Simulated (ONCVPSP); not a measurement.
# Pseudopotential generation for thorium: ONCV, PBE, scalar-relativistic.

- Element: thorium (Th)
- Generator: ONCVPSP 4.0.1
- Type: optimised norm-conserving Vanderbilt (ONCV)
- Functional: PBE
- Relativity: scalar-relativistic
- Frozen core: [Xe] 4f14 5d10
- Valence charge: 12
- Reference configuration: 6s2 6p6 6d2 7s1 7p1
- Partial waves: 6s+7s: rc 2.30 bohr, ncon 4, nbas 9, qcut 5.8 1/bohr, 2 projectors; 6p+7p: rc 2.80 bohr, ncon 3, nbas 7, qcut 5.8 1/bohr, 2 projectors; 6d: rc 3.90 bohr, ncon 5, nbas 9, qcut 3.9 1/bohr, 2 projectors, debl 1.9 Ha; f scattering state at 0.03 Ha: rc 3.70 bohr, ncon 4, nbas 8, qcut 3 1/bohr, 2 projectors, debl 1.1 Ha
- Local potential: polynomial inside 1.95 bohr (lpopt 5, dvloc0 4 Ha)
- Core correction: none

In the f channel the program set the typed energies aside and used -0.187, 0.913 Ha.

Question: Estimate the cutoffs (Ha) at which the residual kinetic energy of the hardest occupied pseudo-wave falls to 1 and 0.1 mHa per electron.

Answer: 11 Ha and 13 Ha.

Question: What does a ghost test show?

Answer: No bound ghost flagged but for a GHOST(-) flag that falls on a real empty level of the atom; no localised positive-energy state flagged.

Question: Tests: 6s2 6p6 6d2 7s2 7p0; 6s2 6p6 6d2 7s1 7p0; 6s2 6p6 6d2 7s0 7p0; 5f1 6s2 6p6 6d2 7s0 7p0. Which has the largest error in its energy relative to the reference configuration, and how large is it?

Answer: 5f1 6s2 6p6 6d2 7s0 7p0, with +1045 meV (all-electron minus pseudo) on +4.70 eV.

The ONCVPSP run behind this took 8 s of wall time on one thread (processor not recorded).
